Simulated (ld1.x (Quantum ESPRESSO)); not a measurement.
# PBE RRKJ dataset for terbium, fully relativistic all-electron reference.

| Item | Value |
| --- | --- |
| Element | Tb |
| Generator | ld1.x (Quantum ESPRESSO) 7.5 |
| Type | norm-conserving RRKJ (Kleinman–Bylander form) |
| Functional | PBE |
| Relativity | fully relativistic |
| Frozen core | [Kr] 4d10 |
| Valence charge | 19 |
| Reference configuration | 4f8 5s2 5p6 5d1 6s2 6p0 |
| Partial waves | 5s (bound): rc 2.20 bohr; 5p (bound): rc 2.65 bohr; 5d (bound): rc 2.45 bohr; 4f (bound): rc 1.35 bohr |
| Local potential | all-electron potential smoothed inside 2.25 bohr (lloc = -1) |
| Core correction | none |
| rho0 | 0.02 |

Open shells are filled in proportion to 2j + 1 (rel_dist='average').

Occupied shells without a wave of their own: 6s. They enter only through the test configuration that unscreens the potential.

All-electron outer shells of the reference configuration (PBE, scalar-relativistic, ld1.x):

```tsv
shell	level (eV)	outermost node (bohr)	outermost maximum (bohr)
4p	-287.57	0.28	0.53
4d	-153.88	0.26	0.55
5s	-51.27	0.64	1.18
5p	-27.89	0.69	1.33
4f	-8.97	–	0.55
6s	-4.19	1.57	3.32
5d	-2.42	0.77	1.94
6p	-1.33	1.89	4.54
```

Problem. Does the generator finish with these settings?

Solution. No. ld1.x (Quantum ESPRESSO) 7.5 stopped with "run_pseudo: Errors in PS-KS equation": the pseudo-atom solver did not find the valence states with the expected number of nodes, which is the usual sign of a ghost state. Before that it printed "Warning: n=2, l=0 expected 1 nodes, found 2".

Timing: the calculation behind this lasted 1 s of wall time on one thread (processor not recorded).
